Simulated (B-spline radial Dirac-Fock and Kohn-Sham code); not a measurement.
# The N4-O23O23 Auger spectrum of Mt⁷⁺

System: the Mt⁷⁺ ion in the configuration 1s2 2s2 2p6 3s2 3p6 3d10 4s2 4p6 4d10 4f14 5s2 5p6 5d10 5f14 6s2 6p6 6d2 (predicted ground configuration).

Calculated with a radial atomic solver, using ΔSCF Dirac-Fock with Breit, self-energy and vacuum polarisation, finite nucleus, configuration average. The two-hole levels come from diagonalising the Coulomb interaction among the jj configurations; intensities are independent-particle Coulomb rates. Kinetic energies are from the vacuum level. Electron correlation is not included. Open outer shells are spectators and are not coupled to the holes.

```
kinetic energy (eV)  J  leading jj holes (weight)  leading LS term (weight)
              182.5  0                O2O2 (1.00)                ³P0 (0.65)
              358.6  2                O2O3 (1.00)                ¹D2 (0.68)
              362.0  1                O2O3 (1.00)                ³P1 (1.00)
              527.7  0                O3O3 (1.00)                ¹S0 (0.65)
              535.0  2                O3O3 (1.00)                ³P2 (0.68)
```

The intensity is shared as follows: 358.6 eV 46.7 %, 182.5 eV 37.5 %, 535.0 eV 10.1 %, 362.0 eV 4.0 %, 527.7 eV 1.7 %.

The strongest line, by its leading LS label ¹D2, lies at 358.6 eV. The mean weight of the leading component is 1.00 in jj and 0.73 in LS coupling, so jj labels describe these levels better.

Run: 140 s of CPU time on 1 thread of AMD EPYC 7571 (shared host), peak memory 0.63 GiB.
